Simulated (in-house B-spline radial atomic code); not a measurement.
A calculation on Fl7+: its settings, and results tabulated from the run. Computed with an all-electron radial atomic-structure program (B-spline basis): scalar-relativistic (X2C) TPSSh, spin-polarised, spherical fractional occupations, Fermi nucleus of rms radius 6.10357 fm.

Command:
```bash
python run_scf.py task.json out
```
Settings (nuclear radius in fm, mass in u):
```
Z                114
configuration    [Rn] 5f14 6d5 7s2
hamiltonian      x2c
method           tpssh
spin_polarised   True
nucleus          fermi
rms_radius       6.10357
atomic_mass      290.19187
speed_of_light   137.035999084
```

Output (hartree, bohr):
```
 radial grid: 69 intervals, B-splines of order 8, outer radius 31.8182 bohr

 iter        energy (Eh)    residual
    1      -49347.620994    1.83e-01
    2      -49347.631678    2.44e-03
    3      -49347.631715    8.61e-04
    4      -49347.631715    3.86e-04
    5      -49347.631715    3.17e-05
    6      -49347.631715    1.82e-05
    7      -49347.631715    1.10e-05
    8      -49347.631715    2.00e-06
    9      -49347.631715    9.82e-07

 total energy                    -49347.63172
 kinetic                           71906.8118
 electron-nucleus                -137722.9601
 Hartree                           17208.1232
 exact exchange                      -72.5858
 exchange-correlation               -667.0208

 orbital      occ     eigenvalue          <r>       <r^2>       <1/r>       r_max
 1s up      1.000     -7378.0438   0.00840274 0.000108641     247.702    0.003853
 1s down    1.000     -7378.0443   0.00840274 0.000108641     247.702    0.003853
 2s up      1.000     -1517.6296    0.0384869  0.00183627     62.4637     0.03277
 2s down    1.000     -1517.6185    0.0384867  0.00183625     62.4643     0.03277
 2p up      3.000     -1147.3154     0.039289  0.00192326     33.8329     0.02974
 2p down    3.000     -1147.3037    0.0392888  0.00192324     33.8332     0.02974
 3s up      1.000      -411.7819     0.103226   0.0123887     20.6637     0.09631
 3s down    1.000      -411.7774     0.103226   0.0123886     20.6634     0.09631
 3p up      3.000      -312.9482     0.112459   0.0148297     13.2875      0.1042
 3p down    3.000      -312.9434     0.112458   0.0148294     13.2875      0.1042
 3d up      5.000      -246.8550     0.105783   0.0130783     11.3276     0.08735
 3d down    5.000      -246.8450     0.105784   0.0130785     11.3274     0.08735
 4s up      1.000      -121.5809     0.221844   0.0558212     8.43224      0.2141
 4s down    1.000      -121.5700     0.221852   0.0558243     8.43153      0.2141
 4p up      3.000       -89.4294     0.248243   0.0702154      5.9888      0.2387
 4p down    3.000       -89.4207     0.248242   0.0702132     5.98852      0.2387
 4d up      5.000       -64.6725     0.259337   0.0773757     5.15699       0.244
 4d down    5.000       -64.6608     0.259333   0.0773717     5.15686       0.244
 5s up      1.000       -34.8386     0.438375    0.215172     3.77533      0.4262
 5s down    1.000       -34.8107     0.438463    0.215273     3.77495      0.4262
 5p up      3.000       -24.0453     0.504296    0.285556     2.82994      0.4857
 5p down    3.000       -24.0223     0.504501    0.285763     2.82824      0.4858
 4f up      7.000       -43.3734     0.246088   0.0697278     4.75116      0.2052
 4f down    7.000       -43.3631     0.246071   0.0697168     4.75136      0.2052
 5d up      5.000       -15.0588     0.572408     0.37097      2.3612      0.5379
 5d down    5.000       -15.0376     0.572261    0.370614     2.36068      0.5382
 6s up      1.000        -9.5463     0.883438    0.868119     1.66188      0.8388
 6s down    1.000        -9.4637     0.876675    0.854967     1.68081       0.835
 6p up      3.000        -6.4793      1.07209     1.27895     1.24551       1.002
 6p down    3.000        -6.3179      1.06371     1.26072      1.2612      0.9954
 5f up      7.000        -7.2255     0.671007    0.520699     1.92926      0.5885
 5f down    7.000        -7.1910     0.667334    0.514193     1.93749      0.5883
 6d up      5.000        -3.9379      1.35565     2.05333    0.951484       1.236
 7s up      1.000        -3.4695      1.77268     3.47583    0.768951         1.7
 7s down    1.000        -3.3416      1.80287     3.59029    0.747735       1.712
```


One-electron X2C: radii and densities carry no picture-change correction, so inner-shell <1/r> comes out high (for 1s by about 2 % at Z = 33, 5 % at 54, 10 % at 75, 30 % at 118) and <r> low.

Time and hardware: a run of the calculation behind this took 0.64 s (wall time) on one thread (processor not recorded).
